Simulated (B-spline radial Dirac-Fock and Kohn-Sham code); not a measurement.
# 2p3/2 emission of Es

System: neutral einsteinium in the configuration [Rn] 5f11 7s1 7p1 (not the ground configuration).

The computed values come from a radial atomic solver: independent-particle radiative and Coulomb Auger rates from relativistic LDA hole-state orbitals, with Dirac-Fock energies.

| line | multipole | energy (eV) | width (meV) | share (%) |
| --- | --- | --- | --- | --- |
| L3-M1 | E1 | 13394.2 | 253 | 5.02 |
| L3-M2 | E2 | 13816.1 | 3.37 | 0.0669 |
| L3-M3 | E2 | 15113.5 | 3.10 | 0.0616 |
| L3-M4 | E1 | 15763.8 | 379 | 7.53 |
| L3-M5 | E1 | 16012.1 | 3330 | 66.1 |
| L3-N1 | E1 | 18494.2 | 65.6 | 1.30 |
| L3-N4 | E1 | 19349.6 | 78.2 | 1.55 |
| L3-N5 | E1 | 19412.8 | 724 | 14.4 |
| L3-N6 | E2 | – | 1.33 | 0.0265 |
| L3-N7 | E2 | – | 7.29 | 0.145 |
| L3-O1 | E1 | 19943.9 | 17.9 | 0.356 |
| L3-O4 | E1 | 20235.4 | 16.5 | 0.327 |
| L3-O5 | E1 | 20248.8 | 152 | 3.02 |
| L3-P1 | E1 | – | 3.59 | 0.0713 |

The listed lines hold 99.9 % of the radiative rate. A dash stands for an energy that rests on an unreliable hole state. The radiative width is 5.04 eV in the length form and 5.11 eV in the velocity form; the two differ because the transition energies are not eigenvalue differences of the potential that gave the orbitals.
